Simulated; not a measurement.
Reaction (ligand exchange at a Ge–C bond): `C=C[CH2][GeH]([F])[F]` + H–F → `[F][GeH]([F])[F]` + `C=CC`

Calculated with an electronic-structure code (gas phase, PBE0-D4/def2-TZVP geometries, no zero-point term in ΔE). CBS: MP2 limit from def2 TZ/QZ plus the TZ coupled-cluster correction, frozen cores. This one scheme is used for every species. DFT in def2-TZVPP. For Ge outer-core shells are correlated without core-valence functions, which leaves a few kJ/mol of doubt a bond. Scalar relativity is left out up to krypton. One conformer a species, not always the lowest.

| level | ΔE (kcal/mol) | difference from CCSD(T)/CBS |
| --- | --- | --- |
| BHLYP-D4 | -17.2 | -3.4 |
| ωB97X-V | -17.2 | -3.4 |
| B2PLYP | -17.9 | -4.1 |
| PBE-QIDH | -15.8 | -2.0 |
| BLYP | -19.0 | -5.2 |
| r2SCAN | -17.8 | -4.0 |
| PBE0 | -15.9 | -2.1 |
| BHLYP | -19.3 | -5.5 |
| CAM-B3LYP | -19.0 | -5.2 |
| LC-ωPBE | -17.0 | -3.2 |
| HF/def2-SVP | -21.3 | -7.5 |
| MP2/def2-SVP | -19.4 | -5.6 |
| CCSD/def2-SVP | -19.8 | -6.0 |
| HF/def2-TZVPP | -22.3 | -8.5 |
| MP2/def2-TZVPP | -15.0 | -1.2 |
| SCS-MP2/def2-QZVPP | -16.2 | -2.4 |
| CCSD(T)/CBS | -13.8 | 0 |

Largest T1 diagnostic among the species: 0.012.

The D4 term adds +2.4 kcal/mol with B3LYP and +1.4 kcal/mol with PBE0; it sums over pairs of atoms, weighted by their polarisabilities, and B3LYP, whose exchange is more repulsive, gets the larger term. At CCSD(T), def2-SVP lies −5.7 kcal/mol from the extrapolated value and def2-TZVPP −1.9 kcal/mol.

B3LYP here is the variant with VWN-RPA as its local correlation; programs differ in this.

CCSD(T)/CBS has its own doubt, a few kJ/mol and more with outer-core shells, so smaller differences from it don't rank the levels.

Wall times of runs on species here (2 to 12 atoms): CCSD(T)/def2-QZVPP single point, 0.75 s on 2 threads; PBE0-D4/def2-TZVP vibrational analysis (4 runs), 1.2 s to 2.4 min each on 2 to 3 threads, plus one NVIDIA H100 GPU for one of the runs. The processor was AMD EPYC 7R13 (where recorded). Some hosts and some GPUs were shared, and the program was a development build.
